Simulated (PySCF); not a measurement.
Substituent chemical shifts

Parent skeleton `[CH3:1][NH:2][SiH:3]([NH2:4])[F:5]`; one hydrogen on atom 1 is replaced by X. Hydrogens on one atom are averaged.

Fast rotation and ring inversion assumed for equivalent nuclei, gas phase, no relativistic terms, one computed conformer. PBE0/pcSseg-1 with gauge-including orbitals; geometry from GFN2-xTB; PySCF 2.14.0 with density-fitted response routines.

Scale: ¹³C and ²⁹Si and ¹H vs TMS; NH3 for ¹⁵N; ¹⁹F against CFCl3 (reference shieldings calculated alike).

Known members:
| X | C1 | N2 | Si3 | N4 | F5 | H(C1) | H(Si3) |
| --- | --- | --- | --- | --- | --- | --- | --- |
| CH=NH | 49.1 | 33.2 | -34.9 | 34.7 | -154.4 | 3.54 | 4.89 |

Four more derivatives gave (δ, ppm):
| compound | C1 | N2 | Si3 | N4 | F5 | H(C1) | H(Si3) |
| --- | --- | --- | --- | --- | --- | --- | --- |
| 1 | 33.3 | 45.1 | -35.0 | 32.8 | -151.1 | 3.80 | 4.80 |
| 2 | 47.5 | 51.6 | -35.3 | 33.5 | -150.8 | 2.86 | 4.90 |
| 3 | 51.8 | 42.9 | -31.1 | 28.5 | -169.5 | 2.57 | 5.53 |
| 4 | 45.4 | 48.4 | -35.7 | 32.8 | -151.1 | 2.93 | 4.84 |

Question: Their substituents are C2H5, CH2NH2, allyl, propynyl. Which is which?

Answer: 1: X = propynyl (CC#CCN[Si@@H](N)F); 2: X = C2H5 (CCCN[Si@H](N)F); 3: X = CH2NH2 (NCCN[Si@H](N)F); 4: X = allyl (C=CCCN[Si@@H](N)F).

Unscaled 19F shifts against computed CFCl3 carry errors that often reach 10 to 50 ppm. Experimental scales use liquid or dissolved standards, which lie at an offset from isolated NH3 (liquid NH3: subtract about 20 ppm).

Run times: 5 timed runs behind this (PBE0/pcSseg-1 NMR shielding; inputs of 15 to 19 atoms) took 34 to 68 s of wall time each (median 51 s), on one thread of Arm Neoverse N1 or Arm Neoverse V1. The hosts were shared, so the times are rough.
